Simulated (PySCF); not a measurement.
Gas-phase reaction: 4 GeH3 + 2 C4H10 (isobutane) → 4 CH3GeH3 + C4H8 (1-butene)

Energies from PySCF (xtb for GFN2), thermal terms from the rigid-rotor harmonic-oscillator model, ideal gas at 1 bar. S°(298 K) at PBE0/def2-TZVP differs from the NASA 1993 table for C4H8 (1-butene) (-15 J/mol/K); whether the harmonic model or the table's entry is off was not settled. † marks an energy on the PBE0/def2-TZVP geometry and frequencies; other levels use their own. MP2 freezes the core. 6-31G* has spherical d functions here. Open shells (unrestricted): GeH3 (multiplicity 2); the rest are closed-shell singlets. GFN2 has no spin-polarisation term. B3LYP is the form with VWN-RPA correlation. Ge: all electrons, no relativistic terms. GeH3: computed as isolated molecules; such fragments, hydroxides, amides, oligomers or adducts are transient or little studied in the gas. MP2 isn't extrapolated to the basis-set limit; its ΔH°(298 K) is -408.5 kJ in def2-SVP and -485.6 kJ in def2-TZVPP. The harmonic model lacks anharmonicity and excited electronic states, which grow with temperature; levels with a mode under 35 cm⁻¹ are left out. Internal rotation in C4H10 (isobutane), CH3GeH3, C4H8 (1-butene) is treated as a harmonic vibration of one conformer, which makes the entropy rough.

```
level               ΔE electronic, kJ  ΔH°(298 K), kJ  ΔS°(298 K), J/K  ΔG°(2500 K), kJ
------------------  -----------------  --------------  ---------------  ---------------
B3LYP/6-31G*                     -408            -404             -132             -130
B3LYP/def2-TZVP†                 -452            -449             -135             -168
GFN2-xTB                         -364            -350             -133              -68
M06-2X/def2-TZVP†                -425            -422             -135             -141
MP2/def2-TZVPP†                  -489            -486             -135             -204
PBE0/def2-SVP†                   -424            -420             -135             -139
PBE0/def2-TZVP                   -442            -439             -135             -157
r2SCAN/def2-TZVP†                -438            -435             -135             -153
LDA/def2-TZVP†                   -494            -490             -135             -209
ωB97M-V/def2-TZVP†               -462            -459             -135             -178
```
ΔH° is lowest at LDA/def2-TZVP† and highest at GFN2-xTB. No reference value is set beside these.
